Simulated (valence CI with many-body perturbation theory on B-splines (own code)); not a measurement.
**Rn XV: one-electron terms**

Computed by configuration interaction combined with many-body perturbation theory (CI+MBPT): four valence electrons over a frozen Dirac-Fock core [Xe] 4f14, radial functions for each j: 7 s, 7 p, 8 d, 6 f, 4 g, 1 h, with the one-electron correlation potential Σ1, the two-electron term Σ2, the three-electron term Σ3, Breit, model QED; selected CI, second order for the rest, scaled by the run's own slope (own B-spline code, finite nucleus).

No measured spectrum was set against this ion. As an estimate, terms of the open shell hold to 2 to 4 % of their energy, and close levels can change places. Excitations out of the core, of the other parity, are not computed and may begin above about 60.5 eV (a cautious bound); beyond it only levels of the ground parity were kept, without lifetimes.

These are the spectroscopic orbitals of the CI (the correlating ones are not listed), shaped by the core and the other valence electrons. h is the expectation value of the core's Dirac-Fock operator, without the valence repulsion; Σ1 is computed up to l = 3 at one energy for each symmetry, that of its lowest orbital but kept below the first core excitation, so for empty shells it is not the orbital's own correlation shift; Breit and QED include the response of the core.

```tsv
Orbital	h (hartree)	Σ1 (cm⁻¹)	Breit (cm⁻¹)	QED (cm⁻¹)	⟨r⟩ (bohr)
6s1/2	-10.335	-12686	1122	1064	1.423
7s1/2	-6.4806	-4482	553	516	2.282
8s1/2	-4.4631	-2225	308	290	3.339
6p1/2	-9.5016	-10815	1693	45.2	1.508
7p1/2	-6.0542	-4186	863	23.7	2.402
8p1/2	-4.2143	-2159	490	13.9	3.496
6p3/2	-8.9864	-8446	808	113	1.604
7p3/2	-5.794	-3483	428	60.0	2.515
8p3/2	-4.0631	-1844	284	35.3	3.631
5d3/2	-13.441	-16872	1399	-315	0.9362
6d3/2	-7.6759	-5962	551	-81.9	1.779
7d3/2	-5.0981	-2830	292	-41.3	2.776
5d5/2	-13.205	-15780	610	-190	0.9568
6d5/2	-7.5783	-5857	288	-41.5	1.804
7d5/2	-5.0462	-2808	161	-20.4	2.807
5f5/2	-9.5642	-22274	-118	-168	1.187
6f5/2	-6.0384	-6564	-9.6	-66.9	2.147
5f7/2	-9.5227	-20209	-357	-138	1.195
6f7/2	-6.0159	-6164	-120	-53.6	2.157
5g7/2	-6.6659		-120	-31.8	1.634
5g9/2	-6.6681		-140	-29.9	1.633
```

Among the shells of the start configuration 5d4, Σ1 is largest in size for 5d3/2, where it is 0.57 % of h.

Lowest root of each symmetry, sizes in configuration state functions:

```
J  Parity  Roots  Reference  Variational  Second order  Change by selected CI (cm⁻¹)  Change by second order (cm⁻¹)
0    even      8         38        11938        105117                         -8842                             -3
1    even     12         80        25888        302410                         -7438                             -7
2    even     19        122        31999        475534                         -7728                            -11
3    even     15        116        31989        536361                         -8271                            -16
4    even     14        107        31501        609623                         -8427                            -14
5    even      7         73        31548        431705                         -7787                            -14
6    even      4         48        23960        334709                         -7700                            -13
0     odd     11         44        17814        106935                         -7491                             -7
1     odd     26        124        31999        336275                         -7575                            -21
2     odd     38        171        31997        499001                         -6827                            -60
3     odd     40        176        32000        565068                         -5898                            -89
4     odd     35        151        31297        612521                         -5870                           -111
5     odd     25        109        31995        515769                         -5825                            -64
6     odd     18         64        31858        418823                         -5185                            -32
7     odd     10         31        31998        294543                         -5903                            -10
8     odd      5         12        17982        197096                         -6123                             -8
9     odd      1          2         7450         97466                         -7361                            -11
```

Run time: the run behind this took 6.2 min of wall time on one thread of Intel Xeon at 2.3 GHz. The host was shared with other jobs, which can slow a run.
